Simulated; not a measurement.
H2O3P (SMILES O=[P](O)O), doublet, geometry from GFN2-xTB.

Here is a job for the program.
Input:
```yaml
crystal:
  periodic: [false, false, false]
  atoms:
    - {symbol: O, position_ang: [1.42718126, -0.12789258, 0.47029264]}
    - {symbol: P, position_ang: [0.19930597, 0.02167538, -0.31483825]}
    - {symbol: O, position_ang: [-0.89924470, -1.16220642, 0.03202880]}
    - {symbol: O, position_ang: [-0.64801295, 1.33248530, 0.10149129]}
    - {symbol: H, position_ang: [-0.49333564, -2.02094206, 0.15200511]}
    - {symbol: H, position_ang: [-1.53564298, 1.35672076, -0.25993306]}
basis:
  gaussian:
    orbitals: 6-311G__.json
magnetization: {spin_polarized: true, initial_magnetization: 1}
correlation: {method: ccsd, diis_vectors: 2}
```
The basis file holds 6-311G** in the JSON format of the Basis Set Exchange.

**Question.** What does this run give for the MP2 correlation energy, SCF-reference <S^2>, total energy?

**Answer.** 
```yaml
MP2 correlation energy: -0.7054 Eh
SCF-reference <S^2>: 0.768
total_energy: -567.289230 Ha
```
